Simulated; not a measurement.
Problem. Bk II, 96 electrons, occupied as [Rn] 5f9 7s1 (the NIST ground configuration). All-electron calculation, Dirac Kohn-Sham, BLYP, spin-unpolarised, spherical densities, finite nucleus; open shells fill j = l - 1/2 first; Fermi nuclear charge, rms radius 5.82 fm (estimated from 0.836 A^(1/3) + 0.57 fm). Program: a radial shooting solver on a logarithmic mesh with Libxc functionals.

Spin-orbit splittings of the eigenvalues, e(l+1/2) - e(l-1/2), with zeta = 2 splitting/(2l+1) and mean radii in bohr:

shell  occ.  splitting (eV)  zeta (eV)  <r> j=l-1/2  <r> j=l+1/2
2p        6               ?          ?      0.04176      0.05270
3p        6            1167      778.2       0.1271       0.1467
3d       10           229.4      91.76       0.1260       0.1317
4p        6           312.4      208.3       0.2909       0.3288
4d       10           56.35      22.54       0.3234       0.3344
4f       14           15.33      4.380       0.3190       0.3243
5p        6           78.64      52.42       0.6219       0.7023
5d       10           11.69      4.677       0.7745       0.8025
5f        9           1.446     0.4132        1.226        1.278
6p        6           12.07      8.048        1.493        1.767

Estimate the 2p splitting.

Solution. 4997 eV (zeta = 3332 eV).

Time and hardware: the calculation behind this took 0.26 s of wall time on one thread (processor not recorded).
